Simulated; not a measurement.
Species: No. Configuration: [Rn] 5f14 7s2.

Calculated with a radial shooting solver on a logarithmic mesh with Libxc functionals: Dirac Kohn-Sham, PBEsol, spin-unpolarised, spherical densities, point nucleus.

Energy parts (eV):
part                       energy
total                 -1001474.05
kinetic                1320233.29
electron-nucleus      -2673935.46
Hartree                 367890.16
exchange-correlation    -15662.03

Orbitals (lengths in bohr, moments of r in powers of bohr; <r^-3> diverges for s and p1/2; r(90%) holds 90 % of the orbital's charge):
| orbital | occ. | eigenvalue (eV) | <r^4> | <r^-3> | <1/r> | r(90%) |
|---|---|---|---|---|---|---|
| 1s1/2 | 2 | -149952.6 | 1.096e-07 | - | 151.4 | 0.0217 |
| 2s1/2 | 2 | -29167.55 | 0.00001405 | - | 39.21 | 0.0763 |
| 2p1/2 | 2 | -28194.23 | 7.773e-06 | - | 38.98 | 0.0654 |
| 2p3/2 | 4 | -21697.71 | 0.00001799 | 51740 | 25.71 | 0.0810 |
| 3s1/2 | 2 | -7590.145 | 0.0005006 | - | 14.01 | 0.186 |
| 3p1/2 | 2 | -7152.119 | 0.0004168 | - | 13.87 | 0.178 |
| 3p3/2 | 4 | -5614.893 | 0.0007654 | 13440 | 10.34 | 0.207 |
| 3d3/2 | 4 | -4959.231 | 0.0004711 | 2417 | 10.24 | 0.184 |
| 3d5/2 | 6 | -4669.334 | 0.0005554 | 1738 | 9.621 | 0.191 |
| 4s1/2 | 2 | -2040.858 | 0.009684 | - | 5.997 | 0.386 |
| 4p1/2 | 2 | -1838.633 | 0.009624 | - | 5.870 | 0.387 |
| 4p3/2 | 4 | -1417.512 | 0.01643 | 3753 | 4.661 | 0.442 |
| 4d3/2 | 4 | -1108.285 | 0.01624 | 648.1 | 4.490 | 0.442 |
| 4d5/2 | 6 | -1034.628 | 0.01865 | 451.4 | 4.270 | 0.458 |
| 4f5/2 | 6 | -626.9768 | 0.01691 | 118.2 | 4.038 | 0.448 |
| 4f7/2 | 8 | -606.2718 | 0.01805 | 109.0 | 3.955 | 0.455 |
| 5s1/2 | 2 | -471.0845 | 0.1546 | - | 2.731 | 0.769 |
| 5p1/2 | 2 | -386.9930 | 0.1776 | - | 2.611 | 0.797 |
| 5p3/2 | 4 | -275.8447 | 0.3088 | 982.6 | 2.144 | 0.915 |
| 5d3/2 | 4 | -155.4330 | 0.4678 | 146.4 | 1.924 | 1.02 |
| 5d5/2 | 6 | -139.1822 | 0.5499 | 99.64 | 1.833 | 1.06 |
| 5f5/2 | 6 | -6.9451 | 4.479 | 14.12 | 1.301 | 1.67 |
| 5f7/2 | 8 | -4.6144 | 6.154 | 12.41 | 1.252 | 1.77 |
| 6s1/2 | 2 | -63.6796 | 3.867 | - | 1.124 | 1.72 |
| 6p1/2 | 2 | -38.7087 | 6.415 | - | 0.9923 | 1.95 |
| 6p3/2 | 4 | -22.1675 | 15.32 | 131.0 | 0.7805 | 2.43 |
| 7s1/2 | 2 | -4.1795 | 414.6 | - | 0.3351 | 5.57 |

The highest occupied level is 7s1/2 at -4.179 eV. The density falls to 0.001 e/bohr^3 at r = 4.95 bohr.

Time and hardware: the run behind this took 0.32 s of wall time on one thread (processor not recorded).
